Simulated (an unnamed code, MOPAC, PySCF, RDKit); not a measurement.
Pair of molecules: SiH4 (SMILES [SiH4]) (first 5 atoms) with C2H6 (SMILES CC); geometry from B3LYP-D3(BJ)/def2-TZVP.
(charge 0, multiplicity 1):
```xyz
13

Si    -0.262    -0.058     0.218
H     -0.050     1.274     0.826
H     -1.646    -0.509     0.485
H      0.694    -1.024     0.803
H     -0.044     0.027    -1.244
C      0.888     0.256     4.162
C     -0.560    -0.183     3.966
H      1.384     0.426     3.204
H      1.463    -0.499     4.701
H      0.947     1.185     4.732
H     -1.135     0.572     3.427
H     -1.056    -0.353     4.923
H     -0.619    -1.113     3.397
```

```
level                                                                 interaction energy (kcal/mol)  minus MP2/CBS(aug-cc-pV(D+d)Z, aug-cc-pV(T+d)Z) + ΔCCSD(T)/aug-cc-pV(D+d)Z  cost
--------------------------------------------------------------------  -----------------------------  --------------------------------------------------------------------------  ----
UFF                                                                                           -1.53                                                                       -0.35     -
PM7                                                                                            1.38                                                                        2.57     -
HF/3-21G (no counterpoise)                                                                     0.06                                                                        1.25     -
HF/aug-cc-pV(T+d)Z                                                                             0.94                                                                        2.12     -
PBE-D4/def2-TZVPPD                                                                            -1.40                                                                       -0.21    ×1
BLYP/def2-TZVPPD                                                                               1.26                                                                        2.44  ×0.9
BP86/6-31G* (no counterpoise)                                                                  0.90                                                                        2.08     -
r2SCAN/def2-TZVPPD                                                                            -0.56                                                                        0.62    ×2
r2SCAN-D4/def2-TZVPPD                                                                         -1.03                                                                        0.15    ×2
B97M-V/def2-TZVPPD                                                                            -1.08                                                                        0.11    ×3
B3LYP/6-311+G** (no counterpoise)                                                              0.78                                                                        1.96     -
B3LYP-D4/def2-TZVPPD                                                                          -1.16                                                                        0.02    ×2
PBE0-D3(BJ)/def2-TZVPPD                                                                       -1.37                                                                       -0.19    ×1
PBE0-D4/def2-TZVPPD                                                                           -1.28                                                                       -0.10    ×1
BHLYP-D4/def2-TZVPPD                                                                          -1.25                                                                       -0.07    ×1
M06-2X/6-31G* (no counterpoise)                                                               -1.45                                                                       -0.27     -
M06-2X/def2-TZVPPD                                                                            -1.22                                                                       -0.04     -
CAM-B3LYP-D4/def2-TZVPPD                                                                      -1.17                                                                        0.01    ×1
MP2/aug-cc-pV(T+d)Z                                                                           -1.06                                                                        0.13    ×1
MP2/CBS(aug-cc-pV(D+d)Z, aug-cc-pV(T+d)Z) + ΔCCSD(T)/aug-cc-pV(D+d)Z                          -1.18                                                                        0.00   ×10
```

 The comparison column counts from a level with limits of its own.

The rows run from -1.53 (UFF) to 1.38 kcal/mol (PM7). The dispersion term adds -0.47 in r2SCAN-D4. The 4 functionals in def2-TZVPPD without D3 or D4 span 2.48, from M06-2X to BLYP.

Interaction energies are E(AB) − E(A) − E(B) at the monomers' geometry in the complex; basis-set methods are counterpoise corrected. Rows marked so take none. RDKit's UFF carries no charges.

Correlated levels freeze the cores. CBS: X⁻³ extrapolation of the correlation energy, Hartree–Fock from the larger set. Rows in 3-21G, 6-311+G**, 6-31G* carry no dispersion term and start afresh at each structure (6-31G* with six Cartesian d functions). The state reached by PM7 isn't checked; PM7 holds dispersion and hydrogen-bond terms.

Run with the unnamed code with Gaussian orbitals; MOPAC for PM7 (differences of heats of formation); PySCF for 3-21G rows, 6-311+G** rows, 6-31G* rows, M06-2X, the dispersion terms; RDKit for the force fields. Values without a source in brackets are computed.

Costs are rough ratios of core time to PBE/def2-TZVPPD (about 9 s over the structures, on one shared machine); a dash marks a level with no comparable run of its own.
